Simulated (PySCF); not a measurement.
PySCF was given this input:
```python
from pyscf import gto, scf, cc

mol = gto.M(
    atom='''
Cl    1.886515   -0.449020   -0.026176
Si   -0.000000   -0.000000   -0.000000
Cl   -1.332436   -1.409159   -0.011368
Cl   -0.554079    1.858179    0.037544
''',
    basis='sto-3g',
    charge=1,
    spin=0,
    verbose=4,
)

mf = scf.RHF(mol)
mf.kernel()

mycc = cc.CCSD(mf, frozen=20)
mycc.kernel()
et = mycc.ccsd_t()
print('E(CCSD(T)) = %.10f' % (mycc.e_tot + et))
```

### Question
What is the computed SCF-reference HOMO-LUMO gap (CCSD(T)/STO-3G run with PySCF)?

### Answer
14.38 eV

### Question
What is the computed nuclear repulsion energy (CCSD(T)/STO-3G)?

### Answer
331.4022 Eh

### Question
Give the total energy at the level CCSD(T)/STO-3G.

### Answer
-1649.260292 Ha

### Question
What is the computed coupled-cluster correlation energy (without the perturbative part) (CCSD(T)/STO-3G)?

### Answer
-0.0736 Eh
